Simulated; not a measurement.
The same path of C2H7Ga (10 atoms, charge 0, multiplicity 1) was run twice with different band settings. Lost on the way: Ga1–H2, Ga1–H3. Made: H2–H3.

Computed with RKS PBE0-D4/def2-mTZVP.

Relaxed end points:

```xyz
10
Properties=species:S:1:pos:R:3
Ga 0.213 0.039 0.110
H 0.201 0.023 1.689
H 1.600 0.105 -0.643
C -1.484 -0.029 -0.903
H -1.993 -0.958 -0.614
H -2.131 0.769 -0.518
C -1.359 0.063 -2.418
H -2.333 0.004 -2.913
H -0.896 1.003 -2.730
H -0.741 -0.742 -2.824
```

```xyz
10
Properties=species:S:1:pos:R:3
Ga -0.353 0.247 -0.188
H 3.041 -0.084 2.426
H 2.487 0.020 1.937
C -2.044 0.010 -1.324
H -2.523 -0.943 -1.055
H -2.770 0.790 -1.053
C -1.752 0.051 -2.823
H -2.652 -0.079 -3.433
H -1.304 1.003 -3.125
H -1.052 -0.736 -3.126
```

Common settings: movable images 9; climbing image yes; spring 5.0 eV/Å²; optimiser quadratic models (default); force threshold 0.05 eV/Å; iteration limit 60; end points relaxed.

| run | start path |
| --- | --- |
| 1 | through a guess of the saddle point |
| 2 | straight line |

Problem. What does each run give, and how far can it be trusted?

Solution. Run 1: converged after 19 iterations, highest image 2.607 eV above the first end. A structure lower than the last end lies on the path between it and the top, so the climb from that side starts below the end, which may itself be a saddle point or a shallow side well. Neighbouring images differ by up to 1.7 eV, so the band resolves the path poorly. A vibrational analysis at the climbing image gives one clearly imaginary mode, 1283i cm⁻¹: a first-order saddle point.
Run 2: converged after 18 iterations, highest image 2.607 eV above the first end. A structure lower than the last end lies on the path between it and the top, so the climb from that side starts below the end, which may itself be a saddle point or a shallow side well. Neighbouring images differ by up to 1.7 eV, so the band resolves the path poorly. Another band between the same ends (9 images) ends at a top of the same energy, where a vibrational analysis finds 1 clearly imaginary mode.
The orbitals stay closed-shell, which can raise the energy where a bond breaks towards radicals; this wasn't checked here.

Wall-clock times: PBE0-D4/def2-mTZVP relaxation (2 runs, 10 atoms), 20 to 32 s each; PBE0-D4/def2-mTZVP vibrational analysis, 96 s; PBE0-D4/def2-mTZVP path search (2 runs, 10 atoms), 6.2 to 6.5 min each. They ran on 2 threads of Arm Neoverse V1. Launch command: `dft run input.yaml --threads 2 --pin off --max-ram 3072MiB --backend cpu --events-out ev --progress --plain --runs-dir out`. Each time covers all that its run computed. The hosts were shared, so the times are rough. The program was a development build.
